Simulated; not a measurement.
Geometry (Å), basis def2-TZVPD:
```xyz
4

Mo     0.02120    -0.04119    -0.12524
O     -1.34009    -1.01308     0.08900
O     -0.42953     1.51622    -0.58879
F      1.47408    -0.25501     1.02869
```

Output of a run of the program:

```
Functional definition: wB97X-V
integrals: 0.10 GiB planned
905 factors; their error is unknown
integrals: 0.13 GiB planned
240 factors; integrals over basis functions are off by at most 1.9e-5 eV
mean field: 0.82 GiB planned
mean field evaluation 1: about -8661.5394 eV, gradient 6.9e1 eV
mean field evaluation 2: about -8601.2462 eV, gradient 2.1e2 eV
mean field evaluation 4: about -8670.9499 eV, gradient 3.9e0 eV
mean field evaluation 8: about -8671.0154 eV, gradient 7.7e-2 eV
mean field evaluation 16: about -8671.0736 eV, gradient 3.9e-3 eV
mean field -8671.07358350 eV, -318.6560767290 hartree, gradient 1.9e-5 eV, S^2 0.000000; 0 other end points of the search recorded, 0 dependent functions left out
reference -8671.07358128 eV, -318.6560766472 hartree; 20, 20 occupied and 140, 140 virtual orbitals, 905 factors
Total energy: -8671.07358128 eV, -318.6560766472 hartree
```

Q: Write an input that produces this run.

A: This is not unique; one that fits is 
Input:
```yaml
crystal:
  periodic: [false, false, false]
  atoms:
    - {symbol: Mo, position_ang: [0.02119759, -0.04119140, -0.12523581]}
    - {symbol: O, position_ang: [-1.34009021, -1.01307945, 0.08900324]}
    - {symbol: O, position_ang: [-0.42953417, 1.51621963, -0.58878839]}
    - {symbol: F, position_ang: [1.47407737, -0.25500918, 1.02868722]}
basis:
  gaussian:
    orbitals: def2-TZVPD
hamiltonian:
  xc: {name: wB97X-V}
total_charge: -1
```

This state (charge -1, singlet) is run at the relaxed geometry of the species with charge 0 and multiplicity 2.
